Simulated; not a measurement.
Stretching the Se1–H2 bond in H2OSe (SMILES O[SeH]) (multiplicity 1 held, fragments rigid). Energies count from the point at 1.482 Å.
Geometry at that point (charge 0, multiplicity 1):
```csv
atom,x (Å),y (Å),z (Å)
Se,-0.2423,-0.0634,0.2813
H,-1.3282,-0.3874,-0.6732
O,1.0652,0.1787,-0.9608
H,1.0461,1.1122,-1.2051
```

Restricted levels (R-, RO-) in cc, def2 and unpolarised 6-31G sets keep to the state of the molecule at rest. Active spaces are followed from a long bond inwards. Curves can end on different states.

Cores are frozen in the correlated methods. Filled d and f shells under p-block atoms count as core.

Run with an electronic-structure code (Gaussian basis) for Hartree–Fock, density functionals and correlated methods. Each number belongs to the level named beside it.

R-PBE/cc-pVTZ gives 101.85 kcal/mol for the energy at R = 4.741 Å.

Where do these levels fall relative to PBE: R-r2SCAN/cc-pVTZ, R-wB97X-V/cc-pVTZ, R-MP2/cc-pVTZ, R-CCSD(T)/cc-pVTZ, SC-NEVPT2 on CASSCF(4,3)/cc-pVTZ, FIC-MRCISD+Q on CASSCF(4,3)/cc-pVTZ.

R-r2SCAN/cc-pVTZ 9.40; R-wB97X-V/cc-pVTZ 47.57; R-MP2/cc-pVTZ -10.92; R-CCSD(T)/cc-pVTZ -37.87; SC-NEVPT2 on CASSCF(4,3)/cc-pVTZ -30.32; FIC-MRCISD+Q on CASSCF(4,3)/cc-pVTZ -27.14 kcal/mol. 2 of 6 lie above PBE; the widest gap is to R-wB97X-V/cc-pVTZ. This far out, restricted CCSD(T) on a closed-shell reference breaks down and here falls below both multireference levels, so its value is a failure of the method and not the bond's true energy.

Doubts at one or more of the structures used: a restricted determinant that unrestricted orbitals would lower (R-PBE/cc-pVTZ, R-r2SCAN/cc-pVTZ, R-wB97X-V/cc-pVTZ, R-MP2/cc-pVTZ, R-CCSD(T)/cc-pVTZ); other coupled-cluster roots lie near (R-CCSD(T)/cc-pVTZ); active orbitals that take no part (SC-NEVPT2 on CASSCF(4,3)/cc-pVTZ, FIC-MRCISD+Q on CASSCF(4,3)/cc-pVTZ).

The program is a first-principles code.
